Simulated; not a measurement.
Species: Co III. Configuration: [Ar] 3d7. Method: scalar-relativistic Kohn-Sham, PBE, spin-unpolarised, spherical densities, point nucleus; computed with a radial shooting solver on a logarithmic mesh with Libxc functionals.

Unscreened Slater integrals over Kohn-Sham orbitals (cm^-1).

\begin{tabular}{lr}
integral & value \\ \hline
F0(3d,3d) & 200370 \\
F2(3d,3d) & 91289 \\
F4(3d,3d) & 56522 \\
F0(3d,3p) & 219080 \\
F2(3d,3p) & 102390 \\
G1(3d,3p) & 126930 \\
G3(3d,3p) & 76573 \\
F0(3d,3s) & 223950 \\
G2(3d,3s) & 95999 \\
F0(3d,2p) & 283820 \\
F2(3d,2p) & 52520 \\
G1(3d,2p) & 38544 \\
G3(3d,2p) & 21880 \\
F0(3p,3p) & 243130 \\
F2(3p,3p) & 121410 \\
F0(3p,3s) & 248990 \\
G1(3p,3s) & 164860 \\
F0(3p,2p) & 331170 \\
F2(3p,2p) & 65371 \\
G0(3p,2p) & 25282 \\
G2(3p,2p) & 26526 \\
F0(3s,3s) & 255400 \\
F0(3s,2p) & 340370 \\
G1(3s,2p) & 27717 \\
F0(2p,2p) & 891250 \\
F2(2p,2p) & 419890 \\
\end{tabular}

Derived for the open shells (J is the average intra-shell exchange parameter used in DFT+U). 3d: Racah B = F2/49 - 5 F4/441 = 1222 cm^-1, C = 35 F4/441 = 4486 cm^-1, C/B = 3.67, F4/F2 = 0.619, J = (F2 + F4)/14 = 10560 cm^-1.

The run behind this took 0.08 s of wall time on one thread of Arm Neoverse V2. The host was shared, so the time is rough.
